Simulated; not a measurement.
Born–Oppenheimer molecular dynamics of H$_{6}$OSSi$_{3}$ (11 atoms, charge 0, multiplicity 1). It starts at the highest image of a converged band. Of that band: Neighbouring images differ by up to 1.4 eV, so the band resolves the path poorly. A vibrational analysis at the climbing image gives one clearly imaginary mode, 889i cm⁻¹: a first-order saddle point.

All numbers below come from RKS B3LYP-D4/def2-SVP.

```
ensemble                      : NVE (velocity Verlet)
time step                     : 0.5 fs
steps asked                   : 200
starting velocities drawn for : 100 K
seed                          : 2883
```

Frames 1 fs apart, positions in Å.

Velocities at 45.0 fs (Å/ps):

```
O 0.37 -0.89 -4.56
Si -4.71 -7.90 -5.52
Si 0.32 1.82 -1.51
Si 0.68 -4.08 4.89
S 0.20 8.70 10.03
H -10.96 17.81 -47.31
H 71.70 34.21 -74.54
H 15.68 -5.59 -9.42
H 22.23 -39.39 -13.73
H -7.16 12.79 -12.54
H -0.29 0.58 -29.52
```

```xyz
11
Properties=species:S:1:pos:R:3 time_fs=45.0 energy_less_start_eV=-1.391 T=1295
O -1.573 2.071 1.071
Si -0.200 1.393 0.347
Si 0.320 -0.778 1.048
Si 0.872 -1.008 -1.194
S -0.409 0.632 -1.763
H -2.396 1.547 1.023
H 0.958 2.033 1.246
H 1.192 -1.183 2.187
H -1.044 -1.414 1.211
H 0.433 -2.086 -2.123
H 2.281 -0.585 -1.439
11
Properties=species:S:1:pos:R:3 time_fs=46.0 energy_less_start_eV=-1.502 T=1390
O -1.572 2.070 1.067
Si -0.204 1.385 0.342
Si 0.320 -0.776 1.046
Si 0.873 -1.012 -1.189
S -0.409 0.641 -1.753
H -2.405 1.566 0.975
H 1.025 2.069 1.163
H 1.208 -1.189 2.177
H -1.020 -1.454 1.197
H 0.427 -2.074 -2.135
H 2.281 -0.586 -1.469
11
Properties=species:S:1:pos:R:3 time_fs=47.0 energy_less_start_eV=-1.602 T=1476
O -1.572 2.069 1.062
Si -0.209 1.377 0.338
Si 0.320 -0.775 1.045
Si 0.874 -1.016 -1.184
S -0.409 0.650 -1.743
H -2.409 1.588 0.927
H 1.081 2.107 1.064
H 1.225 -1.193 2.167
H -0.995 -1.495 1.184
H 0.423 -2.064 -2.145
H 2.281 -0.589 -1.500
11
Properties=species:S:1:pos:R:3 time_fs=48.0 energy_less_start_eV=-1.692 T=1554
O -1.571 2.068 1.056
Si -0.213 1.369 0.334
Si 0.320 -0.774 1.044
Si 0.875 -1.020 -1.180
S -0.409 0.660 -1.732
H -2.409 1.611 0.879
H 1.121 2.144 0.951
H 1.241 -1.196 2.155
H -0.968 -1.538 1.171
H 0.421 -2.057 -2.154
H 2.280 -0.595 -1.530
11
Properties=species:S:1:pos:R:3 time_fs=49.0 energy_less_start_eV=-1.771 T=1621
O -1.570 2.066 1.050
Si -0.216 1.362 0.330
Si 0.319 -0.773 1.042
Si 0.876 -1.024 -1.175
S -0.409 0.670 -1.722
H -2.408 1.636 0.830
H 1.145 2.179 0.825
H 1.257 -1.197 2.142
H -0.940 -1.580 1.159
H 0.420 -2.052 -2.160
H 2.278 -0.603 -1.559
11
Properties=species:S:1:pos:R:3 time_fs=50.0 energy_less_start_eV=-1.834 T=1676
O -1.569 2.065 1.044
Si -0.220 1.354 0.328
Si 0.319 -0.772 1.042
Si 0.877 -1.028 -1.172
S -0.409 0.680 -1.711
H -2.406 1.660 0.782
H 1.150 2.210 0.689
H 1.271 -1.196 2.127
H -0.913 -1.622 1.148
H 0.421 -2.050 -2.163
H 2.273 -0.615 -1.586
11
Properties=species:S:1:pos:R:3 time_fs=51.0 energy_less_start_eV=-1.874 T=1710
O -1.567 2.064 1.037
Si -0.222 1.347 0.325
Si 0.318 -0.772 1.041
Si 0.879 -1.032 -1.168
S -0.409 0.690 -1.700
H -2.405 1.685 0.735
H 1.137 2.236 0.548
H 1.285 -1.194 2.111
H -0.885 -1.664 1.138
H 0.422 -2.050 -2.163
H 2.267 -0.629 -1.611
11
Properties=species:S:1:pos:R:3 time_fs=52.0 energy_less_start_eV=-1.880 T=1715
O -1.565 2.062 1.030
Si -0.225 1.340 0.323
Si 0.318 -0.772 1.040
Si 0.881 -1.035 -1.165
S -0.409 0.701 -1.690
H -2.403 1.710 0.688
H 1.106 2.255 0.406
H 1.298 -1.189 2.094
H -0.858 -1.704 1.129
H 0.424 -2.053 -2.159
H 2.259 -0.645 -1.633
11
Properties=species:S:1:pos:R:3 time_fs=53.0 energy_less_start_eV=-1.839 T=1679
O -1.563 2.061 1.023
Si -0.226 1.334 0.321
Si 0.317 -0.773 1.040
Si 0.883 -1.039 -1.163
S -0.409 0.711 -1.679
H -2.401 1.736 0.642
H 1.060 2.267 0.265
H 1.311 -1.183 2.077
H -0.832 -1.741 1.121
H 0.426 -2.059 -2.152
H 2.250 -0.662 -1.653
11
Properties=species:S:1:pos:R:3 time_fs=54.0 energy_less_start_eV=-1.742 T=1597
O -1.561 2.060 1.016
Si -0.228 1.328 0.319
Si 0.317 -0.774 1.040
Si 0.884 -1.042 -1.161
S -0.410 0.721 -1.669
H -2.395 1.765 0.599
H 1.000 2.275 0.131
H 1.323 -1.176 2.061
H -0.807 -1.775 1.116
H 0.428 -2.068 -2.142
H 2.242 -0.681 -1.669
11
Properties=species:S:1:pos:R:3 time_fs=55.0 energy_less_start_eV=-1.590 T=1466
O -1.559 2.058 1.008
Si -0.229 1.323 0.318
Si 0.316 -0.776 1.041
Si 0.886 -1.045 -1.160
S -0.410 0.731 -1.659
H -2.386 1.795 0.559
H 0.932 2.279 0.006
H 1.337 -1.167 2.046
H -0.783 -1.806 1.112
H 0.428 -2.080 -2.128
H 2.235 -0.701 -1.683
11
Properties=species:S:1:pos:R:3 time_fs=56.0 energy_less_start_eV=-1.389 T=1293
O -1.557 2.057 1.000
Si -0.230 1.318 0.316
Si 0.316 -0.778 1.041
Si 0.888 -1.048 -1.159
S -0.411 0.740 -1.650
H -2.374 1.828 0.523
H 0.859 2.281 -0.106
H 1.350 -1.158 2.033
H -0.761 -1.831 1.110
H 0.428 -2.096 -2.111
H 2.231 -0.720 -1.694
```

Of the whole run (100 fs, mean temperature of the second half 1099 K): The conserved energy stayed within 0.13 meV per atom of its start (net change -0.062 meV per atom), so the integration is sound. The system heated up, since it started high on the potential surface and ran downhill. A run of 0.1 ps of so small a system gives no equilibrium averages. The orbitals stay closed-shell, which can raise the energy where a bond breaks towards radicals; this wasn't checked here.

Run time: 13 min on 2 threads of Arm Neoverse V1, on a shared host, peak memory 0.29 GiB.
